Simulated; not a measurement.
Reactions of CH₉NSiSn (`C[SiH2][NH][SnH3]`).

Gas-phase electronic energies from the program, PBE0-D4/def2-TZVP geometries. CCSD(T)/CBS is the MP2 limit (def2-TZVPP, def2-QZVPP) plus CCSD(T) − MP2 in def2-TZVPP, frozen cores. This one scheme is used for every species. DFT in def2-TZVPP. def2 core potentials past Kr. For Sb, Sn outer-core shells are correlated without core-valence functions, which leaves a few kJ/mol of doubt a bond. Scalar relativity is left out up to krypton. Each species was taken in one conformer, which may not be the lowest.

| reaction | ωB97M-V (kJ/mol) | HF/CBS(def2) (kJ/mol) |
| --- | --- | --- |
| `C[SiH2][NH][SnH3]` + `OB[SiH3]` → `C[SiH2]OB[SiH3]` + `[NH2][SnH3]` | -26 | -38 |
| `C[SiH2][NH][SnH3]` → `[NH2][SnH3]` + `C[SiH]` | 292 | 288 |
| `C[SiH2][NH][SnH3]` + `COC(=N)[SiH2]F` → `CO[C](=N)[SnH3]` + `C[SiH2]N[SiH2]F` | -51 | -49 |
| `C[SiH2][NH][SnH3]` + `[CH3][SbH][SH]` → `C[SiH2][SbH][SH]` + `C[NH][SnH3]` | 96 | 105 |
| `C[SiH2][NH][SnH3]` + `NC(=O)[SiH3]` → `C[SiH2]C(N)=O` + `[SiH3][NH][SnH3]` | -2 | -5 |
| `C[SiH2][NH][SnH3]` + `Cl[SiH2]O[SiH2]Cl` → `Cl[SiH2][O][SnH3]` + `C[SiH2]N[SiH2]Cl` | 2 | 7 |
| `C[SiH2][NH][SnH3]` + `C1C[SiH2]1` → `[SnH3][CH]1C[SiH2]1` + `C[SiH2]N` | 13 | 22 |
| `C[SiH2][NH][SnH3]` + `[NH2][Zn][SH]` → `C[S][Zn][NH2]` + `[SiH3][NH][SnH3]` | 75 | 67 |
| `C[SiH2][NH][SnH3]` + `CC(O)O` → `C[SiH2]C(O)O` + `C[NH][SnH3]` | 153 | 167 |
| `C[SiH2][NH][SnH3]` → `C[NH][SnH2][SiH3]` | 124 | 130 |

Give the CCSD(T)/CBS values in the same order. (Estimate.)

Computed: -25, 300, -48, 98, 0, 5, 12, 74, 157, 119 kJ/mol.

Largest T1 diagnostic: 0.016, for `NC(=O)[SiH3]`.

Wall times of runs on species here (6 to 14 atoms): PBE0-D4/def2-TZVPP single point (25 runs), 0.9 to 7 s each on 2 to 4 threads; wB97M-V/def2-TZVPP single point (25 runs), 3.5 to 20 s each on 2 to 4 threads; PBE0-D4/def2-TZVP vibrational analysis (17 runs), 24 s to 4.1 min each on 2 to 4 threads; CCSD(T)/def2-QZVPP single point, 3.9 min on 2 threads. They ran on various AMD EPYC, Arm Neoverse and Intel Xeon processors (where recorded). Some hosts were shared with other jobs. The program was a development build.
